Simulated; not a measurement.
All-electron atom: Nd3+ in [Kr] 4d10 4f4 5s2 5p5 (not the ground configuration). Calculated with a radial shooting solver on a logarithmic mesh with Libxc functionals: Dirac Kohn-Sham, Wu-Cohen GGA, spin-unpolarised, spherical densities, point nucleus; open shells fill j = l - 1/2 first.

Normalised radial functions P(r) = r R(r) (large component), r in bohr:

r,4d5/2
0.001271,0.0000
0.001926,0.0000
0.002944,0.0001
0.004462,0.0003
0.006764,0.0011
0.01025,0.0035
0.01567,0.0110
0.02375,0.0322
0.036,0.0879
0.05458,0.2141
0.0834,0.4447
0.1264,0.6963
0.1916,0.6737
0.2905,0.0313
0.4439,-0.9668
0.6729,-1.2986
1.02,-0.7733
1.546,-0.2162
2.363,-0.0223
3.582,-0.0006
5.43,0.0000

4d5/2: eigenvalue -140.47 eV, 1 radial node at r = 0.295 bohr, <r> = 0.712 bohr, 90 % of the charge inside 1.07 bohr.

Cost: the run behind this took 0.21 s (wall time) on one thread (processor not recorded).
